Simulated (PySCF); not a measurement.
Here is a job for PySCF.
```python
from pyscf import gto, scf, cc

mol = gto.Mole()
mol.atom = '''
    O     0.13464923    0.56165021   -0.32045018
    O    -0.15653641   -0.64820873    0.35880197
    H     1.08363793    0.77080803   -0.07973702
    H    -0.42483443   -1.31694617   -0.30866757
    H    -0.48370607    1.23860633    0.08159027
'''
mol.basis = 'aug-cc-pvdz'
mol.charge = 1
mol.verbose = 4
mol.max_memory = 1800
mol.build()

mf = scf.RHF(mol)
mf.kernel()

mycc = cc.CCSD(mf, frozen=2)
mycc.kernel()
print('E(CCSD) = %.10f' % mycc.e_tot)
```

Problem. Predict the SCF-reference Mulliken (on the basis functions themselves) charges in atom order from CCSD/aug-cc-pVDZ (PySCF).

Solution. O1 -0.20, O2 -0.06, H3 0.45, H4 0.36, H5 0.45

Problem. Give the total energy at the level CCSD/aug-cc-pVDZ.

Solution. -151.491400 Ha

Problem. Predict the nuclear repulsion energy from CCSD/aug-cc-pVDZ.

Solution. 43.9227 Eh

Problem. Predict the coupled-cluster correlation energy (without the perturbative part) from CCSD/aug-cc-pVDZ.

Solution. -0.4217 Eh
